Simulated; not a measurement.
Results of a calculation; reference values are marked as such.
Species: Ne+. Configuration: [He] 2s1 2p5 3s1 (not the ground configuration).

Code: a radial shooting solver on a logarithmic mesh with Libxc functionals. Model: Dirac Kohn-Sham, LDA (Slater exchange, Perdew-Wang correlation), spin-unpolarised, spherical densities, finite nucleus; open shells are shared between the two j in proportion to 2j + 1; Fermi nuclear charge, rms radius 3.0055 fm.

Energy parts (eV):
total: -3418.002
kinetic: 3413.919
electron-nucleus: -8021.410
Hartree: 1477.602
exchange-correlation: -288.113

Orbitals (lengths in bohr, moments of r in powers of bohr; <r^-3> diverges for s and p1/2; r(max) is where P^2 peaks; r(90%) holds 90 % of the orbital's charge):
orbital     occ.  eigenvalue (eV)  r(max)  <r^-3>     <r^4>  r(90%)  small-component weight
1s1/2          2        -865.2588  0.1030       -  0.002996   0.284                1.22e-03
2s1/2          1         -67.6455  0.6638       -     1.339    1.33                1.59e-04
2p1/2    1.66667         -44.8660  0.5827       -     1.696    1.39                1.43e-04
2p3/2    3.33333         -44.7333  0.5840   14.27     1.709    1.40                1.42e-04
3s1/2          1         -10.4668   2.627       -     186.9    4.60                2.09e-05

The highest occupied level is 3s1/2 at -10.467 eV. Summed over all electrons, <r^2> = 16.02 bohr^2, which gives a Langevin (diamagnetic) susceptibility term of -12.7 x 10^-6 cm^3/mol. The density falls to 0.001 e/bohr^3 at r = 3.99 bohr.

The calculation behind this needed 0.07 s on one thread (processor not recorded).
